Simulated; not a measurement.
The numbers below are computed, except where a source is named.
Exchange energies: the exact (Fock) value of the Kohn-Sham orbitals and density-functional approximations, as 100 (|E| - |E exact|)/|E exact|, negative where the magnitude is too small. Species: Re+ [Xe] 4f14 5d5 6s1; Am+ [Rn] 5f7 7s1. Code: a radial shooting solver on a logarithmic mesh with Libxc functionals. Model: non-relativistic Kohn-Sham, PBE, spin-polarised, spherical densities, point nucleus. Every spin shell is full or empty, so the densities are truly spherical. Functionals are evaluated on that one density, not self-consistently.

exact (hartree): Re+ -309.850; Am+ -454.678
LDA: Re+ -3.82; Am+ -3.51
PBE: Re+ -0.24; Am+ -0.33
PW91: Re+ +0.15; Am+ +0.05
OPTX: Re+ +1.92; Am+ +2.10
AM05: Re+ -3.61; Am+ -3.35
SOGGA: Re+ -1.75; Am+ -1.68
SCAN: Re+ +0.14; Am+ +0.02
MS2: Re+ -0.57; Am+ -0.67

Run times: of two timed runs behind this, the shorter needed 0.36 s of wall time and the longer 0.39 s, on one thread (processor not recorded).
